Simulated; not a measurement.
All-electron atom: the silver ion Ag3+ in [Ar] 3d10 4s2 4p(1/2: 1, 3/2: 4) 4d(3/2: 4, 5/2: 5) (not the ground configuration). All-electron calculation, Dirac Kohn-Sham, BLYP, spin-unpolarised, spherical densities, finite nucleus; Fermi nuclear charge, rms radius 4.5454 fm. Program: a radial shooting solver on a logarithmic mesh with Libxc functionals.

Unscreened Slater integrals over Kohn-Sham orbitals (cm^-1). Large and small components are both included.

integral,value
"F0(4d5/2,4d5/2)",159760
"F2(4d5/2,4d5/2)",80130
"F4(4d5/2,4d5/2)",52610
"F0(4d5/2,4d3/2)",160620
"F2(4d5/2,4d3/2)",80550
"G2(4d5/2,4d3/2)",80504
"G4(4d5/2,4d3/2)",52864
"F0(4d5/2,4p3/2)",176360
"F2(4d5/2,4p3/2)",87900
"G1(4d5/2,4p3/2)",111110
"G3(4d5/2,4p3/2)",68148
"F0(4d5/2,4p1/2)",178350
"G3(4d5/2,4p1/2)",67648
"F0(4d3/2,4d3/2)",161490
"F2(4d3/2,4d3/2)",80990
"F0(4d3/2,4p3/2)",177520
"F2(4d3/2,4p3/2)",88728
"G1(4d3/2,4p3/2)",112370
"G3(4d3/2,4p3/2)",68953
"F0(4d3/2,4p1/2)",179550
"G1(4d3/2,4p1/2)",111900
"F0(4p3/2,4p3/2)",199200
"F2(4p3/2,4p3/2)",104490
"F0(4p3/2,4p1/2)",202120
"G2(4p3/2,4p1/2)",105690
"F0(4p1/2,4p1/2)",205200

The calculation behind this took 0.17 s of wall time on one thread (processor not recorded).
